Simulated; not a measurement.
Exchange energies: the exact (Fock) value of the Kohn-Sham orbitals and density-functional approximations, as 100 (|E| - |E exact|)/|E exact|, negative where the magnitude is too small. Species: No+ [Rn] 5f14 7s1; P [Ne] 3s2 3p3; Kr [Kr]; In3+ [Kr] 4d10. Method: non-relativistic Kohn-Sham, exchange-only LDA, spin-polarised, spherical densities, point nucleus; computed with a radial shooting solver on a logarithmic mesh with Libxc functionals. Every spin shell is full or empty, so the densities are truly spherical. Functionals are evaluated on that one density, not self-consistently.

functional            No+         P        Kr      In3+
exact (hartree)  -511.416  -22.5219  -93.6237  -153.005
LDA                 -3.35     -8.04     -5.50     -4.93
B88                 +0.10     +0.03     +0.09     0.00
RPBE                -0.19     +0.09     -0.14     -0.25
PW91                +0.08     -0.08     +0.05     -0.04
SOGGA               -1.58     -3.54     -2.51     -2.32
B86b                +0.02     +0.14     +0.09     -0.03
G96                 +0.52     +0.10     +0.36     +0.33
APBE                +0.24     +0.66     +0.45     +0.28
TPSS                -0.44     +0.27     -0.08     -0.30
revTPSS             -0.84     -0.40     -0.78     -0.93
r2SCAN              -0.20     +0.06     0.00     -0.11
MS2                 -0.64     +0.15     -0.41     -0.60
Tao-Mo              -0.78     -0.06     -0.64     -0.82
MVS                 +0.05     -0.18     +0.07     +0.07

Cost: 4 timed runs behind this took 0.11 to 0.3 s of wall time each, on one thread (processor not recorded).
